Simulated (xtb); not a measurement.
H₂BO₃, charge -1, singlet, at a GFN2-xTB geometry (a state made from the parent by changing its charge), atoms displaced at random by about 0.05 Å a coordinate. Base run: xtb with GFN2-xTB.

Input for xtb:
```
$ xtb mol.xyz --gfn 2 --chrg -1 --opt --json

# file mol.xyz
6

O      1.38482588    -0.47562120    -0.03718609
B      0.17916110    -0.03655216    -0.05498180
O     -1.06043799    -0.90462512    -0.10143929
O     -0.21003581     1.36722352     0.04170124
H     -1.72226045    -0.35598047     0.06738808
H     -1.12909088     1.37752205    -0.03743625
```

Variants of this job, named by their change:

```tsv
change	ΔE vs base (kJ/mol)	optimiser steps
base	0.00	8
opt level = crude	0.20	5
opt level = sloppy	0.20	5
opt level = loose	0.01	7
engine = inertial	0.01	-
alpb = hexane	…	11
opt level = vtight	-0.02	21
alpb = cs2	…	11
engine = lbfgs	0.00	-
opt level = extreme	-0.02	24
```

Q: Some entries are withheld; supply them.

A: 
- alpb = hexane, ΔE vs base (kJ/mol): -158.0
- alpb = cs2, ΔE vs base (kJ/mol): -192.3
